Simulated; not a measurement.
Reactions of `C[CH2][AlH][SH]`.

Gas-phase electronic energies from the program, PBE0-D4/def2-TZVP geometries. CCSD(T)/CBS is the MP2 limit (def2-TZVPP, def2-QZVPP) plus CCSD(T) − MP2 in def2-TZVPP, frozen cores. This one scheme is used for every species, atoms too. Functionals use def2-TZVPP. B3LYP here is the variant with VWN-RPA as its local correlation; programs differ in this. No spin–orbit coupling; open shells (•) take unrestricted orbitals. Spin–orbit coupling would lower the free atoms: a little for Al, C, S. Bonds to Ge, Se are less sure, by a few kJ/mol each and by 10 to 20 or more in all where they break to atoms, as the def2 sets lack core-valence functions. Scalar relativity is left out up to krypton. Each species was taken in one conformer, which may not be the lowest.

```json
{"reaction": "`C[CH2][AlH][SH]` + `NC[S][GeH3]` → `C[CH2][AlH][CH2]N` + `S[S][GeH3]`", "CCSD(T)/CBS(def2) (kcal/mol)": "?"}
{"reaction": "`C[CH2][AlH][SH]` + `NC[SiH3]` → `[SiH3]C[NH][AlH][SH]` + `CC`", "CCSD(T)/CBS(def2) (kcal/mol)": "-24.6"}
{"reaction": "`C[CH2][AlH][SH]` + `CBN(C)C` → `C[N](C)[AlH][SH]` + `CBCC`", "CCSD(T)/CBS(def2) (kcal/mol)": "12.4"}
{"reaction": "`C[CH2][AlH][SH]` → Al• + 2 C• + 7 H• + S•", "CCSD(T)/CBS(def2) (kcal/mol)": "?"}
{"reaction": "`C[CH2][AlH][SH]` + H₂Se → `C[CH2][AlH][SeH]` + H₂S", "CCSD(T)/CBS(def2) (kcal/mol)": "-2.3"}
{"reaction": "`C[CH2][AlH][SH]` + `[OH][Ge]([OH])([F])[Cl]` → `C[O][Ge]([OH])([F])[Cl]` + `[CH3][AlH][SH]`", "CCSD(T)/CBS(def2) (kcal/mol)": "9.2"}
```

Question: Fill in the missing values. (An estimate is asked.)

Answer: the program gave: `C[CH2][AlH][SH]` + `NC[S][GeH3]` → `C[CH2][AlH][CH2]N` + `S[S][GeH3]`: +35.8 kcal/mol; `C[CH2][AlH][SH]` → Al• + 2 C• + 7 H• + S•: +909.8 kcal/mol.

Largest T1 diagnostic: 0.018, for Al•.

Wall-clock times of runs on species here (3 to 15 atoms): PBE0-D4/def2-TZVPP single point (16 runs), 0.25 to 16 s each on 2 to 4 threads, plus one NVIDIA H100 GPU for one of the runs; PBE0-D4/def2-TZVP vibrational analysis (12 runs), 2.9 s to 6.4 min each on 2 to 4 threads, plus one NVIDIA H100 GPU for one of the runs. They ran on various AMD EPYC, Arm Neoverse and Intel Xeon processors (where recorded). Some hosts and some GPUs were shared, and the program was a development build.
